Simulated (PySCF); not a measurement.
NO₂, charge +1. Atoms are numbered in the order given.

```xyz
3

N      0.0000     0.0000     0.0000
O      0.0000     0.0000    -1.1193
O      0.0000     0.0000     1.1193
```
Charge +1, spin multiplicity 1.

Geometry: TPSSh-D3(BJ)/def2-TZVP.

Method: HF/def2-TZVPD (PySCF).

```json
{
 "total_energy": "-203.77389 hartree",
 "point_group": "D∞h",
 "highest_occupied_level": "-25.07 eV",
 "lowest_empty_level": "-6.25 eV",
 "orbital_gap": "18.82 eV",
 "dipole_moment_about_the_centre_of_nuclear_charge": "0.00 D",
 "mean_static_polarisability": "12.9 bohr³ (1.92 Å³)",
 "polarisability_principal_values": "8.1, 8.1, 22.7 bohr³"
}
```
